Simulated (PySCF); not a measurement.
Some computed properties have been withheld. Give your best values.

Compound: C6H4ClNO2.
Structure used (PBE0-D3(BJ)/def2-TZVP), in Å, numbered top down from 1:
```
atom  x, y, z in Å
O1    -2.8014    1.2094   -0.6574
N2    -2.2482    0.1351   -0.7499
O3    -2.7542   -0.8728   -1.1938
C4    -0.8609    0.0479   -0.2902
C5    -0.2507    1.1808    0.2192
C6     1.0591    1.0980    0.6531
C7     1.7289   -0.1154    0.5681
Cl8    3.3587   -0.2180    1.1082
C9     1.1091   -1.2475    0.0557
C10   -0.2005   -1.1650   -0.3785
H11   -0.8046    2.1081    0.2697
H12    1.5640    1.9659    1.0562
H13    1.6525   -2.1815    0.0000
H14   -0.7162   -2.0248   -0.7835
```

| property | level | value |
| --- | --- | --- |
| point group | PBE0-D3(BJ)/def2-TZVP | C2v |
| rotational constants A, B, C | PBE0-D3(BJ)/def2-TZVP | ? |
| dipole moment | B97-2/pcSseg-2 | 3.23 D |
| HOMO energy | B97-2/pcSseg-2 | ? |
| LUMO energy | B97-2/pcSseg-2 | ? |
| 13C chemical shifts (computed TMS as zero) by class | GIAO B97-2/pcSseg-2 | ? |
| 1H chemical shifts (computed TMS as zero) by class | GIAO B97-2/pcSseg-2 | 8.67 (H11/H14), 7.68 (H12/H13) ppm |
| isotropic shieldings of nuclei other than C and H, by class | GIAO B97-2/pcSseg-2 | ? |

The electronic properties come from PySCF, for the isolated species, density fitting. Isolated species at its PBE0-D3(BJ)/def2-TZVP geometry, gas phase.

(1) The LUMO energy?

(2) The 13C chemical shifts (computed TMS as zero) by class?

(3) What is the HOMO energy?

(4) What are the rotational constants A, B, C?

(5) The isotropic shieldings of nuclei other than C and H, by class?

## Answers

(1) -2.77 eV.

(2) 155.6 (C7), 152.7 (C4), 135.9 (C6/C9), 132.7 (C5/C10) ppm.

(3) -7.77 eV.

(4) 4.019, 0.577, 0.504 GHz.

(5) -132 (N2), -279 (O1/O3), 682 (Cl8) ppm.

The dipole matches unit charges of opposite sign 0.67 Å apart (1 e·Å = 4.8032 D). The rotational constants make it an asymmetric top with κ = (2B − A − C)/(A − C) = -0.96, nearer the prolate limit (−1). A dipole of 3.23 D is allowed in C2v, and pure rotational transitions are dipole-allowed.

For the NMR shielding job (B97-2/pcSseg-2), on an AMD EPYC with 2 threads (shared host), this took 2.6 min wall, 5.4 min CPU and 3.0 GiB of memory at its peak.
